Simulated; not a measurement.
Reaction (formal exchange of groups at the Si–N bond): `N[SiH](F)CF` + CH₃OH → `OC[SiH](F)CF` + NH₃

Program: an electronic-structure code. Geometries: PBE0-D4/def2-TZVP. ΔE: electronic, gas phase. CCSD(T)/CBS is the MP2 limit (def2-TZVPP, def2-QZVPP) plus CCSD(T) − MP2 in def2-TZVPP, frozen cores. This one scheme is used for every species. DFT in def2-TZVPP. B3LYP here is the variant with VWN-RPA as its local correlation; programs differ in this. One conformer a species, not always the lowest.

`N[SiH](F)CF`:

Cartesian coordinates in Å:
```
N -0.244 1.566 -0.095
Si -0.534 -0.046 -0.517
F -1.981 -0.597 -0.096
C 0.753 -1.085 0.388
F 0.942 -0.574 1.674
H -0.688 2.340 -0.558
H 0.049 1.797 0.841
H -0.466 -0.213 -1.987
H 1.717 -1.056 -0.131
H 0.450 -2.132 0.481
```

CH₃OH:

Z-matrix (Å, degrees):
```
C
O 1 1.409
H 1 1.097 2 112.4
H 1 1.090 2 107.0 3 -118.5
H 1 1.097 2 112.4 3 123.0
H 2 0.959 1 108.5 3 -61.6
```

`OC[SiH](F)CF`:

Z-matrix (Å, degrees):
```
C
Si 1 1.875
O 1 1.424 2 110.3
H 1 1.094 2 109.4 3 -117.1
H 1 1.099 2 112.0 3 125.3
C 2 1.885 1 110.7 3 63.2
F 2 1.610 1 106.4 3 -52.6
H 2 1.485 1 113.1 3 -171.7
H 3 0.961 1 108.3 2 62.2
F 6 1.396 2 107.6 1 67.9
H 6 1.095 2 111.4 1 -50.6
H 6 1.094 2 112.7 1 -172.6
```

NH₃:

```xyz
4

N    -0.121    0.025    0.253
H    -0.792    0.139   -0.496
H     0.603    0.719    0.113
H     0.310   -0.883    0.130
```

Q: Is it downhill or uphill in electronic energy at CCSD(T)/CBS, and by how much? (An estimate is asked.)

A: the program gave: Uphill: ΔE = +0.87 eV.

Q: What do these levels give: PBE0-D4, ωB97X-V, B3LYP, r2SCAN0, BHLYP, CAM-B3LYP, LC-ωPBE, CCSD(T)/def2-SVP, MP2/def2-TZVPP, SCS-MP2/def2-TZVPP, HF/def2-QZVPP, MP2/CBS(def2)? (An estimate is asked.)

A: The calculation gave: PBE0-D4 0.82, ωB97X-V 0.86, B3LYP 0.89, r2SCAN0 0.89, BHLYP 0.96, CAM-B3LYP 0.92, LC-ωPBE 0.88, CCSD(T)/def2-SVP 0.83, MP2/def2-TZVPP 0.90, SCS-MP2/def2-TZVPP 0.91, HF/def2-QZVPP 1.03, MP2/CBS(def2) 0.90 eV.

Largest T1 diagnostic among the species: 0.011.

From BLYP to BHLYP (50 % exact exchange), in def2-TZVPP and without D4, ΔE moves by +0.11 eV. The D4 term adds −0.03 eV with B3LYP and −0.02 eV with PBE0; it sums over pairs of atoms, weighted by their polarisabilities, and B3LYP, whose exchange is more repulsive, gets the larger term.

Wall times of runs on species here (4 to 12 atoms): PBE0-D4/def2-TZVPP single point (4 runs), 0.46 to 4.2 s each on 2 to 4 threads; CCSD(T)/def2-SVP single point (4 runs), 0.51 to 16 s each on 2 to 4 threads; wB97X-V/def2-TZVPP single point (4 runs), 1.9 to 9 s each on 2 to 4 threads; CCSD(T)/def2-TZVPP single point (4 runs), 1.6 s to 4 min each on 2 to 4 threads; MP2/def2-QZVPP single point (2 runs), 9 to 27 s each on 4 threads; PBE0-D4/def2-TZVP vibrational analysis (4 runs), 7.5 s to 4.3 min each on 2 to 4 threads. They ran on various AMD EPYC and Intel Xeon processors (where recorded). Some hosts were shared, so the times are rough. The program was a development build.
